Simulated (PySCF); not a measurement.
Screening by computed properties: pick the candidate that meets the target.

All species are isolated and taken at one optimised geometry, non-relativistic unless stated; the electronic structure was computed with PySCF and density fitting.

The conformers computed, where there is a choice (atom-mapped SMILES and torsion angles):
- `[CH3:1][CH:2]([CH3:3])[C:4]([NH2:5])=[O:6]`: C1–C2–C4–N5 85°, H–N5–C4–C2 -177°, H–N5–C4–C2 4°
- `[CH:1]#[C:2][c:3]1[p:4][cH:5][n:6][n:7]1[CH2:8][CH:9]=[CH2:10]`: N6–N7–C8–C9 -91°, N7–C8–C9–C10 -122°
- `[CH3:1][C:2]1=[CH:3][C@@H:4]([O:5][CH:6]=[O:7])[O:8][CH2:9]1`: C3–C4–O5–C6 -145°, C4–O5–C6–O7 4°
- `[CH3:1]/[C:2](=[CH:3]\[Cl:4])[SiH2:5][C:6]#[N:7]`: C1–C2–Si5–C6 58°
- `[CH3:1][CH2:2][CH2:3][C:4]([NH2:5])=[O:6]`: C1–C2–C3–C4 -176°, C2–C3–C4–N5 -171°, H–N5–C4–C3 1°, H–N5–C4–C3 -178°

Task: Wanted: lowest triplet excitation (Tamm–Dancoff) between 4.2 eV and 4.7 eV (TDA B3LYP/def2-SVPD) and electronic spatial extent ⟨r²⟩ about the centre of nuclear charge below 1600 bohr² (B3LYP/def2-SVPD), at PBE0-D3(BJ)/def2-SVP geometries. Which candidate meets both?
A. `CC(C)C(N)=O`
B. `CC1=C[C@@H](OC=O)OC1`
C. `C/C(=C\Cl)[SiH2]C#N`
D. `C#CC1=PC=NN1CC=C`

Result: B. Computed values:
| species | lowest triplet excitation (Tamm–Dancoff) | electronic spatial extent ⟨r²⟩ about the centre of nuclear charge |
| --- | --- | --- |
| C#CC1=PC=NN1CC=C | 3.13 eV | 1651 bohr² |
| C/C(=C\Cl)[SiH2]C#N | 3.99 eV | 1515 bohr² |
| CC1=C[C@@H](OC=O)OC1 | 4.34 eV | 1380 bohr² |
| CC(C)C(N)=O | 5.14 eV | 617 bohr² |

Task: Wanted: HOMO–LUMO gap between 6 eV and 6.5 eV (B3LYP/def2-SVPD) and static isotropic polarisability above 70 au (B3LYP/def2-SVPD), at PBE0-D3(BJ)/def2-SVP geometries. Which candidate meets both?
A. `CC1=C[C@@H](OC=O)OC1`
B. `C/C(=C\Cl)[SiH2]C#N`
C. `C#CC1=PC=NN1CC=C`
D. `CC(C)C(N)=O`

Result: B. Computed values:
| species | HOMO–LUMO gap | static isotropic polarisability |
| --- | --- | --- |
| C#CC1=PC=NN1CC=C | 4.94 eV | 123.2 au |
| C/C(=C\Cl)[SiH2]C#N | 6.27 eV | 94.7 au |
| CC1=C[C@@H](OC=O)OC1 | 6.73 eV | 82.7 au |
| CC(C)C(N)=O | 7.15 eV | 62.4 au |

Task: Wanted: vertical ionisation energy between 9 eV and 9.6 eV (ΔSCF B3LYP/def2-SVPD) and smallest rotational constant below 2 GHz (PBE0-D3(BJ)/def2-SVP), at PBE0-D3(BJ)/def2-SVP geometries. Which candidate meets both?
A. `NC(C(C)C)=O`
B. `CCCC(N)=O`
C. `C#Cc1pcnn1CC=C`
D. `CC1=C[C@@H](OC=O)OC1`

Result: D. Computed values:
| species | vertical ionisation energy | smallest rotational constant |
| --- | --- | --- |
| C#Cc1pcnn1CC=C | 8.52 eV | 0.685 GHz |
| CC1=C[C@@H](OC=O)OC1 | 9.24 eV | 0.842 GHz |
| NC(C(C)C)=O | 9.54 eV | 2.316 GHz |
| CCCC(N)=O | 9.66 eV | 1.573 GHz |

Task: Wanted: dipole moment between 3 D and 4 D (B3LYP/def2-SVPD) and HOMO energy above -7.5 eV (B3LYP/def2-SVPD), at PBE0-D3(BJ)/def2-SVP geometries. Which candidate meets both?
A. `CC(C)C(N)=O`
B. `CC1=C[C@@H](OC=O)OC1`
C. `C/C(=C\Cl)[SiH2]C#N`
D. `C#CC1=PC=NN1CC=C`

Result: A. Computed values:
```
             species  dipole moment  HOMO energy
    C#CC1=PC=NN1CC=C         2.35 D     -6.60 eV
 C/C(=C\Cl)[SiH2]C#N         3.20 D     -7.64 eV
         CC(C)C(N)=O         3.78 D     -7.08 eV
CC1=C[C@@H](OC=O)OC1         4.17 D     -7.27 eV
```

Wall times: PBE0-D3(BJ)/def2-SVP geometry optimisation (4 runs, 15 to 17 atoms), 40 s to 2.5 min each; TDDFT B3LYP/def2-SVPD (5 runs, 13 to 17 atoms), 78 s to 6.8 min each. They ran on one thread of various Arm Neoverse and Intel Xeon processors (where recorded). Each time covers all that its run computed. Some hosts were shared with other jobs, which can slow a run.
